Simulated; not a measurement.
Values are calculated unless marked as measured or tabulated.
All-electron atom: Rf III in [Rn] 5f14 7s2 (the NIST ground configuration).

Code: a radial shooting solver on a logarithmic mesh with Libxc functionals. Model: scalar-relativistic Kohn-Sham, LDA (Slater exchange, Perdew-Wang correlation), spin-polarised, spherical densities, finite nucleus; Fermi nuclear charge, rms radius 5.95 fm (estimated from 0.836 A^(1/3) + 0.57 fm).

Energy parts (hartree):
part                       energy
total                 -38441.9382
kinetic                48059.8311
electron-nucleus      -99887.6626
Hartree                13959.8990
exchange-correlation    -574.0057

Orbitals (lengths in bohr, moments of r in powers of bohr; <r^-3> diverges for s and p1/2; r(max) is where P^2 peaks):
| orbital | occ. | eigenvalue (hartree) | <1/r> | r(max) | <r^-3> |
|---|---|---|---|---|---|
| 1s | 2 | -5789.910 | 156.1 | 0.006359 | - |
| 2s | 2 | -1138.380 | 36.89 | 0.03950 | - |
| 2p | 6 | -897.6460 | 28.35 | 0.03522 | 81600 |
| 3s | 2 | -298.8153 | 13.39 | 0.1130 | - |
| 3p | 6 | -233.7630 | 11.04 | 0.1191 | 20790 |
| 3d | 10 | -187.7341 | 10.07 | 0.09803 | 2028 |
| 4s | 2 | -81.90065 | 5.873 | 0.2504 | - |
| 4p | 6 | -60.76719 | 4.961 | 0.2741 | 5826 |
| 4d | 10 | -43.23626 | 4.465 | 0.2765 | 529.6 |
| 4f | 14 | -25.95848 | 4.123 | 0.2348 | 123.3 |
| 5s | 2 | -19.94649 | 2.749 | 0.5048 | - |
| 5p | 6 | -13.05619 | 2.306 | 0.5693 | 1566 |
| 5d | 10 | -6.92259 | 1.944 | 0.6317 | 121.0 |
| 5f | 14 | -1.34251 | 1.411 | 0.7420 | 16.46 |
| 6s | 2 | -3.54305 | 1.175 | 1.045 | - |
| 6p | 6 | -1.92093 | 0.8986 | 1.278 | 247.1 |
| 7s | 2 | -0.75936 | 0.4472 | 2.529 | - |

The highest occupied level is 7s at -20.663 eV. Summed over all electrons, <r^2> = 61.05 bohr^2, which gives a Langevin (diamagnetic) susceptibility term of -48.4 x 10^-6 cm^3/mol. The density falls to 0.001 e/bohr^3 at r = 4.23 bohr. The electron density at the nucleus is 1.942e+07 e/bohr^3 (large components only). For comparison, the ionisation energy in NIST's Atomic Spectra Database is 23.84 eV (theoretical). In exact Kohn-Sham theory the highest level is minus the ionisation energy, but local and semilocal functionals leave it too shallow, through self-interaction and a potential that decays too fast; potentials with the right tail come closer.

Beside tabulated values, note that scalar-relativistic runs lack spin-orbit coupling.

Run time: the calculation behind this took 0.45 s on one thread (processor not recorded).
